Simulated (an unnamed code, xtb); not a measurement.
PBE against B3LYP (VWN5) for trans-Ga2(mu-F)2H2F2 (C2h; two bridging fluorines, and one terminal H and one terminal F on each Ga), multiplicity 1. Each level is taken at its own relaxed geometries (xtb for GFN2-xTB; the unnamed code for the rest; where no basis is named, def2-TZVP; DFT functionals carry a dispersion term only where D3 is named).

The structure compared is the lowest at B3LYP (VWN5) among those that both levels reach and that pass the checks made (modes over 15 cm⁻¹, clear bonding, no singlet with degenerate open orbitals and, where defined, T1 under 0.022 for singlets or 0.03 for open shells and <S²> within 0.1 of the pure value). Its geometry at PBE:

```xyz
8

Ga     0.9531    -1.0076     0.5554
Ga    -0.9531     1.0076    -0.5555
H     -0.8204     2.5205    -0.2886
F      2.1585    -0.1415     1.5039
F      0.7200     0.1174    -1.0223
H      0.8206    -2.5204     0.2886
F     -0.7200    -0.1176     1.0222
F     -2.1588     0.1417    -1.5038
```
Charge 0, spin multiplicity 1.

```json
[
 {"quantity": "shortest F–Ga bond (Å)", "GFN2-xTB": "1.727", "PBE": "1.761", "B3LYP (VWN5)": "(withheld)"},
 {"quantity": "longest F–Ga bond (Å)", "GFN2-xTB": "1.987", "PBE": "1.952", "B3LYP (VWN5)": "(withheld)"},
 {"quantity": "mean Ga–H bond (Å)", "GFN2-xTB": "1.488", "PBE": "1.542", "B3LYP (VWN5)": "(withheld)"},
 {"quantity": "highest mode (cm⁻¹)", "GFN2-xTB": "1975", "PBE": "2049", "B3LYP (VWN5)": "(withheld)"},
 {"quantity": "harmonic zero-point energy (kcal/mol)", "GFN2-xTB": "11.75", "PBE": "14.40", "B3LYP (VWN5)": "(withheld)"}
]
```

Problem. Estimate the withheld B3LYP (VWN5) values from the levels shown.

Solution. 
- shortest F–Ga bond (Å), B3LYP (VWN5): 1.751
- longest F–Ga bond (Å), B3LYP (VWN5): 1.938
- mean Ga–H bond (Å), B3LYP (VWN5): 1.534
- highest mode (cm⁻¹), B3LYP (VWN5): 2102
- harmonic zero-point energy (kcal/mol), B3LYP (VWN5): 14.89

PBE − B3LYP (VWN5): shortest F–Ga bond (Å) +0.010; longest F–Ga bond (Å) +0.014; mean Ga–H bond (Å) +0.008; highest mode (cm⁻¹) -54; harmonic zero-point energy (kcal/mol) -0.49.

The ab initio and DFT runs are restricted. Only some starts were tried; other isomers or loose complexes may lie lower. Modes are matched by rank, not by symmetry. 

B3LYP (VWN5) is itself an approximate functional, so these are differences between two approximations. Differences are taken before rounding.
Bonds are judged by distance (1.2 times the sum of covalent radii, 1.32 for bridging hydrogen, 1.5 where pieces are held stiffly; atoms across a flat four-ring of two O, N, S or halogen bridges, and doubly bridged s-block atoms, are not joined).
